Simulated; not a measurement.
Consider the redistribution: `C[B](C)[AlH2]` + `O[Si](F)(F)CCl` → `O[Si](F)([AlH2])CCl` + `CB(C)F`.

Isolated molecules relaxed with PBE0-D4/def2-TZVP; ΔE leaves out vibrations. CBS: MP2 limit from def2 TZ/QZ plus the TZ coupled-cluster correction, frozen cores. Functionals use def2-TZVPP. HSE06 is defined as in plane-wave codes. Each species was taken in one conformer, which may not be the lowest. Close contacts that the SMILES don't draw, and that count in the energies: Cl···Al 2.57 Å in `O[Si](F)([AlH2])CCl`.

`C[B](C)[AlH2]`:

Z-matrix (Å, degrees):
```
C
B 1 1.568
H 1 1.092 2 116.8
H 1 1.103 2 104.0 3 115.9
H 1 1.095 2 114.0 3 -129.2
C 2 1.568 1 117.5 3 151.8
Al 2 2.143 1 121.2 3 -28.2
H 6 1.095 2 114.0 1 22.5
H 6 1.103 2 104.0 1 -92.3
H 6 1.092 2 116.8 1 151.7
H 7 1.599 2 122.1 1 94.3
H 7 1.599 2 122.1 1 -85.7
```

`O[Si](F)(F)CCl`:

Z-matrix (Å, degrees):
```
Si
F 1 1.578
F 1 1.582 2 107.2
O 1 1.614 2 106.7 3 119.7
C 1 1.859 2 109.4 3 -117.3
H 4 0.959 1 118.3 2 173.0
Cl 5 1.790 1 108.1 2 -171.0
H 5 1.090 1 111.9 2 -52.6
H 5 1.090 1 112.5 2 70.2
```

`O[Si](F)([AlH2])CCl`:

Cartesian coordinates in Å:
```
O -1.584 -0.004 1.552
Si -0.836 0.043 0.094
F -1.938 -0.369 -1.008
Al 0.775 1.810 -0.470
C 0.484 -1.353 -0.038
Cl 1.877 -0.487 -0.823
H -2.310 -0.617 1.681
H 0.783 2.456 -1.920
H 1.645 2.430 0.705
H 0.243 -2.192 -0.691
H 0.860 -1.717 0.917
```

`CB(C)F`:

```xyz
10

C     0.315   -1.305   -0.384
B    -0.419   -0.132    0.340
C    -0.065    1.382    0.180
F    -1.428   -0.445    1.160
H     1.369   -1.091   -0.575
H    -0.152   -1.438   -1.369
H     0.224   -2.257    0.143
H     0.699    1.629    0.929
H    -0.916    2.040    0.368
H     0.373    1.617   -0.792
```

```json
{"level": "revPBE-D4", "ΔE (kcal/mol)": "-13.1", "difference from CCSD(T)/CBS": "-3.2"}
{"level": "r2SCAN-D4", "ΔE (kcal/mol)": "-11.4", "difference from CCSD(T)/CBS": "-1.5"}
{"level": "PBE0-D4", "ΔE (kcal/mol)": "-12.9", "difference from CCSD(T)/CBS": "-3.0"}
{"level": "HSE06-D4", "ΔE (kcal/mol)": "-12.9", "difference from CCSD(T)/CBS": "-3.0"}
{"level": "BHLYP-D4", "ΔE (kcal/mol)": "-10.0", "difference from CCSD(T)/CBS": "-0.1"}
{"level": "CAM-B3LYP-D4", "ΔE (kcal/mol)": "-11.0", "difference from CCSD(T)/CBS": "-1.1"}
{"level": "ωB97M-V", "ΔE (kcal/mol)": "-11.6", "difference from CCSD(T)/CBS": "-1.7"}
{"level": "PBE", "ΔE (kcal/mol)": "-14.2", "difference from CCSD(T)/CBS": "-4.3"}
{"level": "BLYP", "ΔE (kcal/mol)": "-11.7", "difference from CCSD(T)/CBS": "-1.8"}
{"level": "PBE0", "ΔE (kcal/mol)": "-12.7", "difference from CCSD(T)/CBS": "-2.8"}
{"level": "r2SCANh", "ΔE (kcal/mol)": "-11.1", "difference from CCSD(T)/CBS": "-1.2"}
{"level": "BHLYP", "ΔE (kcal/mol)": "-9.4", "difference from CCSD(T)/CBS": "0.5"}
{"level": "CAM-B3LYP", "ΔE (kcal/mol)": "-10.7", "difference from CCSD(T)/CBS": "-0.8"}
{"level": "CCSD(T)/def2-TZVPP", "ΔE (kcal/mol)": "-10.1", "difference from CCSD(T)/CBS": "-0.2"}
{"level": "MP2/def2-QZVPP", "ΔE (kcal/mol)": "-9.6", "difference from CCSD(T)/CBS": "0.3"}
{"level": "MP2/CBS(def2)", "ΔE (kcal/mol)": "-9.7", "difference from CCSD(T)/CBS": "0.2"}
{"level": "CCSD(T)/CBS", "ΔE (kcal/mol)": "-9.9", "difference from CCSD(T)/CBS": "0"}
```

Largest T1 diagnostic among the species: 0.012.

From PBE to PBE0 (25 % exact exchange), in def2-TZVPP and without D4, ΔE moves by +1.5 kcal/mol. Leaving LDA and LC-ωPBE aside and taking each functional with its dispersion term where it has one, the values, not all of them listed here, spread over 4.8 kcal/mol, from PBE-D4 to B97M-V. LDA lies −1.9 kcal/mol from PBE without D4.

CCSD(T)/CBS has its own doubt, a few kJ/mol and more with outer-core shells, so smaller differences from it don't rank the levels.

Wall times of runs on species here (9 to 12 atoms): revPBE-D4/def2-TZVPP single point (4 runs), 1.1 to 3.2 s each; BHLYP-D4/def2-TZVPP single point (4 runs), 1.4 to 4.4 s each; CAM-B3LYP-D4/def2-TZVPP single point (4 runs), 1.6 to 5 s each; B97M-V/def2-TZVPP single point (4 runs), 4.3 to 14 s each; MP2/def2-QZVPP single point (4 runs), 10 to 38 s each; CCSD(T)/def2-TZVPP single point (4 runs), 42 s to 9.5 min each. They ran on 2 to 4 threads of Arm Neoverse V1 or Arm Neoverse V2 (where recorded). Some hosts were shared, so the times are rough. The program was a development build.
